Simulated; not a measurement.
The gradient vanishes at this geometry of O3Si (point group Cs).

```xyz
4

Si    -0.0227    -0.3519    -0.7938
O      0.6238     0.3219    -2.0174
O     -0.0757     0.2281     0.8161
O     -0.5255    -0.1037     1.9952
```
Charge 0, spin multiplicity 1.

A frequency calculation with PBE-D3(BJ)/def2-TZVP, restricted follows. What does it show?

Minimum. Modes (cm⁻¹): 129, 182, 378, 486, 1124, 1155. The finite-difference Hessian keeps the D3 coordination weights fixed. Another start of this set ends 46.3 kcal/mol lower at this level (planar, 3 bonds (3 O with 1 neighbour, 1 Si with 3 neighbours); D3h). The multiplicity was held at 1; other spin states were not compared, and one may lie lower.
